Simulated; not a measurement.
Reactions of `[NH2][Al]([F])[SiH3]`.

Calculated with an electronic-structure code (gas phase, PBE0-D4/def2-TZVP geometries, no zero-point term in ΔE). CCSD(T)/CBS is the MP2 limit (def2-TZVPP, def2-QZVPP) plus CCSD(T) − MP2 in def2-TZVPP, frozen cores. This one scheme is used for every species, atoms too. Open shells (•) are unrestricted, without spin–orbit coupling. Spin–orbit coupling would lower the free atoms: a little for Al, F, Si. For Ga, Se outer-core shells are correlated without core-valence functions, so the limit isn't a true one: a few kJ/mol of doubt a bond, and 10 to 20 or more in all where bonds break to atoms. Scalar relativity is left out up to krypton. One conformer a species, not always the lowest.

Question: Order these by ΔE at CCSD(T)/CBS, lowest first. (Best estimate.)
A. `[NH2][Al]([F])[SiH3]` + `[SiH3]C[SiH2][SeH]` → `[NH2][Al]([SiH3])[CH2][SiH3]` + `F[SiH2][SeH]`
B. `[NH2][Al]([F])[SiH3]` + `O[SiH3]` → `[NH2][Al]([SiH3])[SiH2]O` + H–F
C. `[NH2][Al]([F])[SiH3]` + `C#C[SiH2][GaH2]` → `C#[C][Al]([NH2])[F]` + `[SiH3][SiH2][GaH2]`
D. `[NH2][Al]([F])[SiH3]` → Al• + F• + 5 H• + N• + Si•
E. `[NH2][Al]([F])[SiH3]` + H–F → `[F][Al]([F])[SiH3]` + NH₃
F. `[NH2][Al]([F])[SiH3]` + H₂S → `[NH2][Al]([F])[SH]` + SiH₄
G. `[NH2][Al]([F])[SiH3]` + H₂O → `[OH][Al]([F])[SiH3]` + NH₃
H. `[NH2][Al]([F])[SiH3]` + `[F][AlH][CH2]CCl` → `[SiH3][AlH][CH2]CCl` + `[NH2][Al]([F])[F]`

Answer: F (-101.9 kJ/mol), E (-90.5 kJ/mol), G (-44.3 kJ/mol), C (-31.6 kJ/mol), H (+15.5 kJ/mol), A (+50.4 kJ/mol), B (+195.8 kJ/mol), D (+2967.2 kJ/mol).

Largest T1 diagnostic: 0.018, for Al•.

Wall times of runs on species here (2 to 15 atoms): PBE0-D4/def2-TZVPP single point (20 runs), 0.15 to 5.5 s each on 2 to 4 threads, plus one NVIDIA H100 GPU for one of the runs; PBE0-D4/def2-TZVP vibrational analysis (18 runs), 0.8 s to 4 min each on 2 to 4 threads. They ran on various AMD EPYC, Arm Neoverse and Intel Xeon processors (where recorded). Some hosts and some GPUs were shared, and the program was a development build.
